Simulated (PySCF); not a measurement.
**From orbital energies to excitation energies**

Species: C3H8FNOSi.
SMILES: `C=N[Si@H](F)OCC`

Computed with TDDFT PBE0/def2-SVPD, vertical, gas phase, core orbitals frozen in the response in PySCF 2.14.0, density-fitted response routines. Isolated species at its GFN2-xTB geometry (one conformer only). Torsions of this conformer, `[CH2:1]=[N:2][Si@H:3]([F:4])[O:5][CH2:6][CH3:7]`: C1–N2–Si3–F4 -7°, N2–Si3–O5–C6 -51°, Si3–O5–C6–C7 157°.

Orbital energies (eV): HOMO-3 -10.00, HOMO-2 -8.98, HOMO-1 -8.51, HOMO -7.42, LUMO -1.27, LUMO+1 0.66, LUMO+2 0.90.

Among the lowest singlets, which states do these configurations lead, and at what energies: HOMO→LUMO+1, HOMO-2→LUMO, HOMO-1→LUMO, HOMO→LUMO, HOMO→LUMO+2?

```json
{"state": "S1", "leading configuration": "HOMO→LUMO", "weight": "0.99", "Δε (eV)": "6.16", "E (eV)": "4.04", "E − Δε (eV)": "-2.12", "f": "0.0002", "other configurations": "–"}
{"state": "S2", "leading configuration": "HOMO-1→LUMO", "weight": "0.98", "Δε (eV)": "7.25", "E (eV)": "6.14", "E − Δε (eV)": "-1.11", "f": "0.0020", "other configurations": "–"}
{"state": "S3", "leading configuration": "HOMO-2→LUMO", "weight": "0.95", "Δε (eV)": "7.72", "E (eV)": "6.73", "E − Δε (eV)": "-0.99", "f": "0.028", "other configurations": "–"}
{"state": "S4", "leading configuration": "HOMO→LUMO+1", "weight": "0.94", "Δε (eV)": "8.08", "E (eV)": "6.80", "E − Δε (eV)": "-1.27", "f": "0.025", "other configurations": "–"}
{"state": "S5", "leading configuration": "HOMO→LUMO+2", "weight": "0.86", "Δε (eV)": "8.33", "E (eV)": "7.37", "E − Δε (eV)": "-0.96", "f": "0.069", "other configurations": "H→L+3 (9%)"}
```

E − Δε runs from -2.12 to -0.96 eV. Among themselves, these states come in the order of their orbital differences. Δε is the difference of the two orbital energies.

H and L stand for HOMO and LUMO. The other states: S6 7.80 eV, f 0.012, H→L+3 (68%), H→L+4 (9%).

Pair triplets and singlets of the same leading configuration (75% or more in both) and give the splittings.

| configuration | triplet | E(T) (eV) | singlet | E(S) (eV) | E(S) − E(T) (eV) |
| --- | --- | --- | --- | --- | --- |
| HOMO→LUMO | T1 | 3.41 | S1 | 4.04 | +0.63 |

The 2 triplets are Tamm–Dancoff values, the singlets full response.

Summed over the main configurations (up to three a state, each over 8%) of all 6 singlets, the electron leaves HOMO with weight 3.65, HOMO-1 with weight 0.98 and HOMO-2 with weight 0.95.

Timing: the TDDFT PBE0/def2-SVPD run behind this (15 atoms in its input) took 73 s of wall time on one thread of Arm Neoverse N1, with a peak memory of 0.86 GiB. The host was shared with other jobs.
